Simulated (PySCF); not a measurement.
Co(CCH)(CO)4: computed shieldings and shifts

Co(CCH)(CO)4, C6HCoO4.

Geometry:
```json
{"atom": "Co1", "x (Å)": "0.018", "y (Å)": "-0.003", "z (Å)": "-0.514"}
{"atom": "C2", "x (Å)": "0.024", "y (Å)": "-0.020", "z (Å)": "1.374"}
{"atom": "C3", "x (Å)": "0.018", "y (Å)": "-0.033", "z (Å)": "2.593"}
{"atom": "H4", "x (Å)": "0.016", "y (Å)": "-0.045", "z (Å)": "3.667"}
{"atom": "C5", "x (Å)": "0.011", "y (Å)": "0.004", "z (Å)": "-2.298"}
{"atom": "O6", "x (Å)": "0.007", "y (Å)": "0.008", "z (Å)": "-3.434"}
{"atom": "C7", "x (Å)": "1.809", "y (Å)": "0.012", "z (Å)": "-0.327"}
{"atom": "O8", "x (Å)": "2.930", "y (Å)": "0.025", "z (Å)": "-0.138"}
{"atom": "C9", "x (Å)": "-0.895", "y (Å)": "1.534", "z (Å)": "-0.306"}
{"atom": "O10", "x (Å)": "-1.474", "y (Å)": "2.491", "z (Å)": "-0.107"}
{"atom": "C11", "x (Å)": "-0.886", "y (Å)": "-1.548", "z (Å)": "-0.324"}
{"atom": "O12", "x (Å)": "-1.462", "y (Å)": "-2.508", "z (Å)": "-0.134"}
```

GIAO calculations in PySCF 2.14.0 with density-fitted response routines on the PBE0-D3(BJ)/def2-SVP structure: isolated species, non-relativistic, equivalent atoms averaged; basis pcSseg-1 (pcSseg-2 on Co).

Task: Give the isotropic shieldings (ppm) with B3LYP, PBE, PBE0.

Result: 
| atoms | environment | B3LYP | PBE | PBE0 |
| --- | --- | --- | --- | --- |
| Co1 | Co bonded to 5 C | -3209 | -2218 | -3356 |
| O6/O8/O10/O12 | oxygen bonded to C | -94.0 | -81.4 | -93.5 |
| C5/C7/C9/C11 | carbon bonded to Co, O | -38.0 | -23.8 | -34.0 |
| C3 | carbon bonded to C, H | 62.5 | 69.8 | 64.1 |
| C2 | carbon bonded to C, Co | 104.0 | 107.4 | 108.5 |
| H4 | hydrogen on a carbon bonded to C | 29.17 | 28.89 | 28.95 |
| HOMO–LUMO gap (eV) | – | 5.38 | 3.26 | 5.87 |

Task: And the chemical shifts, against references computed in the same way?

Result: 
| atoms | nucleus, reference | B3LYP | PBE | PBE0 |
| --- | --- | --- | --- | --- |
| O6/O8/O10/O12 | ¹⁷O, H2O | 428.0 | 416.0 | 428.1 |
| C5/C7/C9/C11 | ¹³C, TMS | 217.3 | 203.8 | 218.4 |
| C3 | ¹³C, TMS | 116.7 | 110.3 | 120.3 |
| C2 | ¹³C, TMS | 75.3 | 72.6 | 75.9 |
| H4 | ¹H, TMS | 2.21 | 2.31 | 2.32 |

Task: Which part of the shielding of Co1 depends on the functional?

Result: Diamagnetic: B3LYP 2169, PBE 2170, PBE0 2170 ppm; paramagnetic: B3LYP -5378, PBE -4388, PBE0 -5526 ppm. The diamagnetic part, set mainly by inner electrons, hardly moves; the paramagnetic part goes with low-lying magnetically allowed excitations and carries the spread.

Task: What couplings does PBE/pcJ-1 (pcSseg-1 on Co) (without the spin–dipole term) give?

Result: ¹J(C3,H4) = 247.7, ²J(C2,H4) = 48.9 Hz (averaged over equivalent pairs; isotopes ¹³C, ¹H).

The averaged C atoms aren't alike in the static structure (σ from -55 to -32 ppm); the average presumes fast exchange among these sites. Unscaled 17O shifts of doubly bonded oxygen tend to come out too high, by tens of ppm or more. Experimental scales use liquid or dissolved standards, which lie at an offset from isolated H2O (liquid H2O: subtract about 36 ppm).

Wall time of the runs with 12 atoms in the input: B3LYP/pcSseg-1 Co:pcSseg-2 NMR shielding, 52 s; PBE/pcJ-1 Co:pcSseg-1 indirect spin-spin coupling, 71 s; PBE0/pcSseg-1 Co:pcSseg-2 NMR shielding, 83 s; PBE/pcSseg-1 Co:pcSseg-2 NMR shielding, 2.4 min. They ran on one thread of Intel Xeon 6975P-C. The times give a sense of scale, and aren't a controlled comparison. The hosts were shared with other jobs, which can slow a run.
